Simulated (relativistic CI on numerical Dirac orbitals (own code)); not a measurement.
**Forbidden transitions in Hs XLV**

Method of calculation: Dirac-Coulomb-Breit CI, orbitals from a KLI potential per configuration, model QED (radiative potential, 1s self-energy scaled to tabulated hydrogen-like ionisation energies), unscaled Slater integrals (own radial code, finite nucleus).

CI space (outside the closed core [Kr] 4d10): 4f14 5s2 5p2, 4f14 5s 5p3, 4f14 5s2 5p 5d, 4f14 5p4, 4f14 5s2 5d2, 4f14 5s2 5p 5f, 4f14 5s 5p2 5d, 4f14 5s2 5p 5g, 4f14 5s2 5f2, 4f14 5s 5p2 5f, 4f14 5p2 5d2, 4f12 5s2 5p4, 4f14 5s2 5d 5f, 4f14 5s 5p2 5g, 4f14 5p3 5d, 4f14 5s 5p 5d2, 4f14 5s2 5p 6s, 4f13 5s2 5p3, 4f14 5s2 5g2, 4f13 5s 5p4, 4f14 5s2 5d 6s, 4f14 5p2 5f2, 4f14 5s2 5d 5g, 4f14 5s2 5p 6p, 4f14 5p3 5f, 4f14 5s 5p 5d 5f, 4f14 5s2 5f 6s, 4f14 5p3 6s, 4f14 5s 5p 5d 6s, 4f13 5s 5p3 5d, 4f13 5s2 5p 5d2, 4f14 5p2 5g2, 4f14 5s 5p2 6s, 4f14 5s2 5p 6d, 4f13 5s2 5p2 5d, 4f14 5s2 5f 5g. Levels of other configurations are missing.

```
λ vac (nm)                        Lower                        Upper  Type   A (s⁻¹)        gf  Branching (%)
    1.8757        4f14 5s2 5p2 3P_1 [2]      4f13 5s2 5p3 5F_1 [161]    E2  1.22e+08  1.94e-05           10.8
    1.9272        4f14 5s2 5p2 3P_1 [2]      4f13 5s2 5p3 3D_3 [147]    E2  3.43e+07  1.34e-05            5.4
    1.9354        4f14 5s2 5p2 1D_2 [3]      4f13 5s2 5p3 3G_4 [148]    E2  2.18e+07  1.10e-05            5.0
    1.9463        4f14 5s2 5p2 3P_1 [2]      4f13 5s2 5p3 1D_2 [141]    E2  1.16e+08  3.30e-05            5.4
    1.9488        4f14 5s2 5p2 3P_1 [2]      4f13 5s2 5p3 1P_1 [139]    E2  1.44e+08  2.46e-05            3.0
    1.9568        4f14 5s2 5p2 1D_2 [3]      4f13 5s2 5p3 1D_2 [141]    E2  2.85e+08  8.19e-05           13.2
    1.9574        4f14 5s2 5p2 1D_2 [3]      4f13 5s2 5p3 1F_3 [140]    E2  4.71e+08  1.90e-04           37.4
    1.9593        4f14 5s2 5p2 1D_2 [3]      4f13 5s2 5p3 1P_1 [139]    E2  1.23e+08  2.13e-05            2.6
    1.9601        4f14 5s2 5p2 3P_1 [2]      4f13 5s2 5p3 3F_2 [133]    E2  2.97e+08  8.54e-05           12.5
    1.9608        4f14 5s2 5p2 1D_2 [3]      4f13 5s2 5p3 3F_4 [137]    E2  4.61e+08  2.39e-04           32.4
    1.9608        4f14 5s2 5p2 3P_1 [2]      4f13 5s2 5p3 3F_3 [132]    E2  4.74e+08  1.91e-04           43.6
    1.9690        4f14 5s2 5p2 3P_0 [1]       4f13 5s2 5p3 3D_2 [35]    E2  5.40e+08  1.57e-04           37.8
    1.9752        4f14 5s2 5p2 1D_2 [3]      4f13 5s2 5p3 3F_4 [130]    E2  7.58e+07  3.99e-05           11.4
    2.7510        4f14 5s2 5p2 1D_2 [3]       4f13 5s2 5p3 3G_4 [41]    E2  3.38e+07  3.45e-05            7.3
    5.5997       4f13 5s2 5p3 3G_5 [34]      4f13 5s2 5p3 3G_4 [148]    M1  1.29e+07  5.46e-05            2.9
    5.6293        4f14 5s2 5p2 3P_1 [2]       4f14 5s2 5p2 1S_0 [11]    M1  8.30e+07  3.94e-05           22.1
    5.6755       4f13 5s2 5p3 3F_3 [36]      4f13 5s2 5p3 3D_3 [147]    M1  2.04e+07  6.90e-05            3.2
    5.7050       4f13 5s2 5p3 3F_4 [37]      4f13 5s2 5p3 3G_4 [148]    E2  1.24e+07  5.46e-05            2.8
    5.7050       4f13 5s2 5p3 3F_4 [37]      4f13 5s2 5p3 3G_4 [148]    M1  2.19e+07  9.63e-05            5.0
    5.7180        4f14 5s2 5p2 1D_2 [3]       4f14 5s2 5p2 1S_0 [11]    E2  4.45e+07  2.18e-05           11.8
    5.7235       4f13 5s2 5p3 3F_4 [37]      4f13 5s2 5p3 3D_3 [147]    M1  1.56e+07  5.38e-05            2.5
    5.8143       4f13 5s2 5p3 3G_5 [34]      4f13 5s2 5p3 3H_6 [138]    M1  1.27e+07  8.34e-05           20.5
    5.8143       4f13 5s2 5p3 3G_5 [34]      4f13 5s2 5p3 3H_6 [138]    E2  1.71e+07  1.13e-04           27.7
    5.8226       4f13 5s2 5p3 3G_5 [34]      4f13 5s2 5p3 3G_5 [136]    E2  1.36e+07  7.60e-05            2.7
    5.8350        4f14 5s2 5p2 3P_1 [2]       4f14 5s2 5p2 3P_2 [10]    E2  1.21e+07  3.10e-05            3.4
    5.8350        4f14 5s2 5p2 3P_1 [2]       4f14 5s2 5p2 3P_2 [10]    M1  3.81e+07  9.73e-05           10.8
    5.8552       4f13 5s2 5p3 3G_4 [41]      4f13 5s2 5p3 3H_5 [165]    M1  1.24e+07  7.00e-05           17.7
    5.8552       4f13 5s2 5p3 3G_4 [41]      4f13 5s2 5p3 3H_5 [165]    E2  1.76e+07  9.93e-05           25.0
    5.8849       4f13 5s2 5p3 3F_3 [36]      4f13 5s2 5p3 3G_5 [136]    E2  1.30e+07  7.40e-05            2.5
    5.9128        4f14 5s2 5p2 3P_0 [1]        4f14 5s2 5p2 1D_2 [3]    E2  1.52e+07  3.99e-05          100.0
    5.9279       4f13 5s2 5p3 3F_4 [37]      4f13 5s2 5p3 3H_6 [138]    E2  1.06e+07  7.27e-05           17.2
    5.9305        4f14 5s2 5p2 1D_2 [3]       4f14 5s2 5p2 3P_2 [10]    E2  2.71e+07  7.16e-05            7.7
    5.9305        4f14 5s2 5p2 1D_2 [3]       4f14 5s2 5p2 3P_2 [10]    M1  3.77e+07  9.93e-05           10.6
    5.9350       4f13 5s2 5p3 3D_2 [35]      4f13 5s2 5p3 3F_3 [132]    M1  4.41e+07  1.63e-04            4.1
    5.9461       4f13 5s2 5p3 3G_5 [34]      4f13 5s2 5p3 3F_4 [130]    M1  2.86e+07  1.37e-04            4.3
    5.9548       4f13 5s2 5p3 3G_5 [34]      4f13 5s2 5p3 5F_5 [129]    M1  5.17e+07  3.02e-04           17.2
    6.0109        4f14 5s2 5p2 3P_0 [1]        4f14 5s2 5p2 3P_1 [2]    M1  4.85e+07  7.88e-05          100.0
    6.0111       4f13 5s2 5p3 3F_3 [36]      4f13 5s2 5p3 3F_4 [130]    M1  3.34e+07  1.63e-04            5.0
    6.0301       4f13 5s2 5p3 3F_4 [37]      4f13 5s2 5p3 3F_3 [132]    M1  2.53e+07  9.66e-05            2.3
    6.0319       4f13 5s2 5p3 3F_2 [42]      4f13 5s2 5p3 5F_1 [161]    M1  5.17e+07  8.46e-05            4.6
    6.0740       4f13 5s2 5p3 3F_4 [37]      4f13 5s2 5p3 5F_5 [129]    M1  2.21e+07  1.34e-04            7.3
    6.1275     4f14 5s2 5p 5d 3P°_2 [8]    4f14 5s2 5p 5d 3F°_4 [28]    E2  9.66e+06  4.89e-05            5.5
    6.1437     4f14 5s2 5p 5d 3F°_3 [9]    4f14 5s2 5p 5d 3F°_4 [28]    E2  5.73e+06  2.92e-05            3.3
    6.1437     4f14 5s2 5p 5d 3F°_3 [9]    4f14 5s2 5p 5d 3F°_4 [28]    M1  3.71e+07  1.89e-04           21.3
    6.2675  4f13 5s2 5p2 5d 3H°_6 [120]  4f13 5s2 5p2 5d 5H°_7 [376]    M1  4.13e+07  3.65e-04            3.5
```

Terms are leading LS components. Brackets give the number of a level in order of energy, since labels repeat. The list gives strong lines, with weight on those to low levels, among the lowest 400 of 3099 levels, so that lines to higher ones, which can be the strongest, are missing. Levels whose partners in the same complex of configurations lie outside the list can be far off, and so can their lines. Rates are taken at the computed energies, electric ones in the length gauge.

At this charge energies of transitions that change n are usually good to better than 1 %, and those within a shell (Δn = 0) to a few per cent.

LS names give the leading component of a level, which can be under half, so a name can repeat, a term be missing and a line seem to break the LS rules.

Cost: the run behind this took 13 s of wall time on one thread (processor not recorded).
